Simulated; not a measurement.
Cartesian coordinates in Å:
```
C -0.0628 1.6041 -1.5162
C -0.7637 0.9685 -0.3259
N 0.0522 0.0134 0.3937
C 1.1723 0.5725 1.1216
Zr -0.0961 -1.9590 0.6052
O -1.6162 -2.4906 -0.4077
Cl 1.9198 -2.9161 -0.2035
Cl -0.3425 -2.4140 2.9222
H 0.8130 2.1806 -1.2122
H -0.7425 2.2856 -2.0329
H 0.2624 0.8396 -2.2253
H -1.0959 1.7534 0.3692
H -1.6649 0.4530 -0.6695
H 1.6957 -0.2081 1.6905
H 1.9170 1.0269 0.4593
H 0.8380 1.3232 1.8490
H -2.2858 -3.0327 -0.8175
```

Charge 0, multiplicity 1. Zr: def2 effective core potential.

**Question.** List the PBE/def2-TZVPP orbital energies in eV. (Best estimate.)

**Answer.** The program gave: Occupied: -2738.26, -2738.26, -510.71, -380.68, -270.00, -269.97, -268.91, -248.84, -248.84, -189.45, -189.45, -189.41, -189.41, -189.40, -189.40, -54.93, -32.94, -32.55, -32.48, -24.39, -22.54, -19.34, -19.23, -18.86, -16.83, -14.55, -12.73, -12.05, -11.85, -11.05, -10.19, -9.94, -9.24, -8.82, -8.80, -8.68, -8.49, -8.21, -8.00, -7.78, -7.58, -7.40, -7.34, -5.75. Lowest empty: -2.01, -1.44, -1.10, -0.88, -0.83, -0.57, 0.00, 0.42.
